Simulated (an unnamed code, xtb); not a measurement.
One start, two levels: Si(Me)3Cl (intended: SMILES C[Si](C)(C)Cl), torsions set: C1-Si2-C3-H9 = 0 deg, C1-Si2-C4-H12 = -60 deg.

```xyz
14

C     -1.6096    -0.5199     0.6558
Si    -0.0035     0.3961     0.1997
C      0.0968     0.6827    -1.6811
C      1.5169    -0.5688     0.8198
Cl    -0.0235     2.2206     1.1229
H     -1.6449    -1.5037     0.1984
H     -1.6976    -0.6537     1.7303
H     -2.4865     0.0287     0.3240
H     -0.7738     0.2798    -2.1907
H      0.1536     1.7416    -1.9153
H      0.9742     0.2051    -2.1073
H      1.4945    -0.6887     1.8982
H      2.4410    -0.0579     0.5651
H      1.5626    -1.5616     0.3802
```
Charge 0, spin multiplicity 1.

With GFN2-xTB as run in xtb the first stationary point (minimum) lies 0.62 kcal/mol below the start; the intended bonds are there; point group C3v.

### Question
What does B3LYP (VWN5)/def2-TZVP, restricted (unnamed code) give from the same start?

### Answer
The same connectivity: the first stationary point (minimum) lies 2.71 kcal/mol below the start; the intended bonds are there; point group C3v.
Bond lengths (Å): C1–Si2 1.871, C1–H6 1.094, C1–H7 1.092, C1–H8 1.092, Si2–C3 1.871, Si2–C4 1.871, Si2–Cl5 2.097, C3–H9 1.092, C3–H10 1.092, C3–H11 1.094, C4–H12 1.092, C4–H13 1.092, C4–H14 1.094; angles (°): Si2–C1–H6 110.5, Si2–C1–H7 111.1, Si2–C1–H8 111.1, H6–C1–H7 108.0, H6–C1–H8 108.0, H7–C1–H8 108.0, C1–Si2–C3 111.5, C1–Si2–C4 111.5, C1–Si2–Cl5 107.4, C3–Si2–C4 111.5, C3–Si2–Cl5 107.4, C4–Si2–Cl5 107.4, Si2–C3–H9 111.1, Si2–C3–H10 111.1 (the first ones only).  Bonds are judged by distance (1.2 times the sum of covalent radii, 1.32 for bridging hydrogen, 1.5 where pieces are held stiffly; atoms across a flat four-ring of two O, N, S or halogen bridges, and doubly bridged s-block atoms, are not joined).
